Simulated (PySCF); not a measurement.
# Structure from 2D NMR

Compound of formula C₆H₁₂O₂Si. Correlations simulated from computed shifts and the bond graph:

HSQC (one-bond C–H):
| δH | δC |
| --- | --- |
| 3.81 | 54.3 |
| 2.27 | 25.0 |
| 1.20 | 10.3 |
| 1.14 | 16.6 |

COSY cross peaks (H two or three bonds apart, from the bond graph; peaks can be absent where the dihedral angle is near 90°):
| δH | δH |
| --- | --- |
| 4.97 | 1.20 |
| 2.27 | 1.14 |

HMBC (two and three bonds, from the bond graph):
| δH | δC |
| --- | --- |
| 4.97 | 54.3, 28.9, 10.3 |
| 2.27 | 212.3, 28.9, 16.6, 10.3 |
| 1.20 | 212.3, 28.9, 25.0 |
| 1.14 | 28.9, 25.0 |

Carbons without hydrogens: δ 212.3, 28.9.

Theory: NMR shieldings at PBE0/pcSseg-1/GIAO, structure optimised with GFN2-xTB, in PySCF 2.14.0 with density-fitted response routines (one computed conformer, relativity neglected, no solvent model, averaged over atoms made equivalent by symmetry, fast rotation or ring inversion).

References, each an isolated molecule treated in the same way: TMS for 1H (σ = 31.72 ppm), 13C (σ = 186.93 ppm).

Exchangeable hydrogens are left out of these lists.

Q: Assemble the structure.

A: `InChI=1S/C6H12O2Si/c1-3-6(4-7)5-9-8-2/h3,5,9H2,1-2H3`.

Atoms are numbered as in `[CH3:1][CH2:2][C:3](=[C:4]=[O:5])[CH2:6][SiH2:7][O:8][CH3:9]`. Hydrogens are named by the atom that carries them.

δC 212.3 is C4, a central carbon of a ketene. δC 54.3 is C9, a methyl carbon bonded to O (δH 3.81). δC 28.9 is C3, a terminal carbon of a ketene. δC 25.0 is C2, an allylic sp3 CH2 (δH 2.27). δC 16.6 is C1, a methyl carbon (δH 1.14). δC 10.3 is C6, an allylic sp3 CH2 bonded to Si (δH 1.20). HMBC from δH 4.97 reaches the proton-free carbon C3. HMBC from δH 2.27 reaches the proton-free carbons C4, C3. HMBC from δH 1.20 reaches the proton-free carbons C4, C3. HMBC from δH 1.14 reaches the proton-free carbon C3. COSY links 4.97–1.20, 2.27–1.14.

The data come from this structure; uniqueness wasn't tested.

Shifts are as computed. Against solution values, carbons near 30 ppm lie about +3 ppm off and those near 130 ppm about +5 ppm. Of 1309 compounds with measured shifts, 239 miss one by over three times the rms of a fit or turn the order of signals round; such compounds aren't used in these exercises.

The PBE0/pcSseg-1 NMR shielding run behind this (21 atoms in its input) took 86 s (wall time) on one thread of Arm Neoverse N1, with a peak memory of 1 GiB. The host was shared, so the time is rough.
